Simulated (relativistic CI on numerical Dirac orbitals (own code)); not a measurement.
## Level scheme of Th XXIII

Method of calculation: Dirac-Coulomb-Breit CI, orbitals from a KLI potential per configuration, model QED, unscaled Slater integrals (own radial code, finite nucleus).

Configuration list (outside the closed core [Kr] 4d10 4f14): 5s2 5p6, 5s2 5p5 5d, 5s 5p6 5d, 5s2 5p5 5f, 5s 5p6 5f, 5s2 5p5 5g, 5s2 5p5 6s, 5s 5p6 5g, 5s2 5p5 6p, 5p6 5d2, 5p5 5d3, 5p5 5d2 5f, 5p5 5d2 5g, 5p5 5d2 6s. Double excitations out of closed p, d and f shells are left out; levels of such configurations are missing from the list, as are those of other unlisted configurations, and high levels can miss mixing partners. These lack a partner that the ground configuration has and come out too high: 5s2 5p5 6p.

```
No.  Configuration  Term  J  E (cm⁻¹)    %  Next component (%)       jj configuration (%)
  1        5s2 5p6    1S  0         0  100                                   closed (100)
  2     5s2 5p5 5d   3P°  0    725172  100                            5p3/2^3 5d3/2 (100)
  3     5s2 5p5 5d   3P°  1    745781   76              24 3D°         5p3/2^3 5d3/2 (92)
  4     5s2 5p5 5d   3F°  3    760852   58              33 1F°         5p3/2^3 5d3/2 (99)
  5     5s2 5p5 5d   3D°  2    767117   54              19 3F°         5p3/2^3 5d3/2 (99)
  6     5s2 5p5 5d   3F°  4    819456  100                            5p3/2^3 5d5/2 (100)
  7     5s2 5p5 5d   1D°  2    831927   48              42 3P°         5p3/2^3 5d5/2 (98)
  8     5s2 5p5 5d   3D°  3    857480   68              31 1F°        5p3/2^3 5d5/2 (100)
  9     5s2 5p5 5d   3D°  1    937751   42              41 1P°         5p3/2^3 5d5/2 (85)
 10     5s2 5p5 5d   3F°  2   1196500   72              23 1D°  5p1/2 5p3/2^4 5d3/2 (100)
 11     5s2 5p5 5d   3P°  2   1277215   43              39 3D°  5p1/2 5p3/2^4 5d5/2 (100)
 12     5s2 5p5 5d   3F°  3   1287456   41              36 1F°  5p1/2 5p3/2^4 5d5/2 (100)
 13     5s2 5p5 5d   1P°  1   1296578   58              33 3D°   5p1/2 5p3/2^4 5d3/2 (93)
 14      5s 5p6 5d    3D  1   1692954   55    45 5s2 5p5 5f 3D              5s 5d3/2 (55)
 15      5s 5p6 5d    3D  2   1718386   52    37 5s2 5p5 5f 3D              5s 5d3/2 (47)
 16     5s2 5p5 6s   3P°  2   1755473  100                               5p3/2^3 6s (100)
 17     5s2 5p5 6s   1P°  1   1765372   65              35 3P°           5p3/2^3 6s (100)
 18      5s 5p6 5d    3D  3   1768379   39    35 5s2 5p5 5f 3D         5p3/2^3 5f7/2 (51)
 19     5s2 5p5 5f    3G  4   1792036   58               36 1G         5p3/2^3 5f5/2 (99)
 20     5s2 5p5 5f    3G  5   1796605  100                            5p3/2^3 5f7/2 (100)
 21     5s2 5p5 5f    1F  3   1807470   42               29 3F         5p3/2^3 5f5/2 (89)
 22      5s 5p6 5d    1D  2   1825427   33    28 5s2 5p5 5f 3D              5s 5d3/2 (48)
 23     5s2 5p5 5f    3F  4   1826406   68               29 1G         5p3/2^3 5f7/2 (99)
 24     5s2 5p5 5f    3D  1   1835823   55     45 5s 5p6 5d 3D         5p3/2^3 5f5/2 (55)
 25     5s2 5p5 5f    1D  2   1842981   50               30 3F         5p3/2^3 5f7/2 (57)
 26      5s 5p6 5d    3D  3   1869000   59    14 5s2 5p5 5f 3F              5s 5d5/2 (59)
 27      5s 5p6 5d    1D  2   1886179   47               28 3D              5s 5d5/2 (75)
 28     5s2 5p5 6p    3P  1   1981320   47               36 3S         5p3/2^3 6p1/2 (99)
 29     5s2 5p5 6p    3D  2   1985798   51               34 1D        5p3/2^3 6p1/2 (100)
 30     5s2 5p5 6p    3D  3   2156206  100                            5p3/2^3 6p3/2 (100)
```

Energies count from the lowest computed level; ° marks odd parity. Filled j subshells are mostly left out of the jj labels.

The mean weight of the leading LS term, summed over parents, in these 30 levels is 63 %, and that of the leading jj configuration (from the same eigenvectors) 87 %, so jj coupling describes them better and the LS labels are nominal.

At this charge energies of transitions that change n are usually good to better than 1 %, and those within a shell (Δn = 0) to a few per cent.

LS names give the leading component of a level, which can be under half, so a name can repeat, a term be missing and a line seem to break the LS rules.

Cost: the calculation behind this took 1.6 s of wall time on one thread of Arm Neoverse V1. The host was shared with other jobs, which can slow a run.
